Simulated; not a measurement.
Results of a calculation; reference values are marked as such.
All-electron atom: As in [Ar] 3d10 4s1 4p3 4d1 (not the ground configuration). Level of theory: Dirac Kohn-Sham, BLYP, spin-unpolarised, spherical densities, finite nucleus; open shells are shared between the two j in proportion to 2j + 1; Fermi nuclear charge, rms radius 4.0968 fm (a radial shooting solver on a logarithmic mesh with Libxc functionals).

Spin-orbit splittings of the eigenvalues, e(l+1/2) - e(l-1/2), with zeta = 2 splitting/(2l+1) and mean radii in bohr:

shell,occ.,splitting (eV),zeta (eV),<r> j=l-1/2,<r> j=l+1/2
2p,6,36.59,24.40,0.1746,0.1783
3p,6,5.035,3.357,0.6099,0.6205
3d,10,0.7318,0.2927,0.6735,0.6782
4p,3,0.3478,0.2319,2.280,2.321
4d,1,0.003829,0.001532,7.930,7.975

Time and hardware: the run behind this needed 0.14 s (wall time) on one thread (processor not recorded).
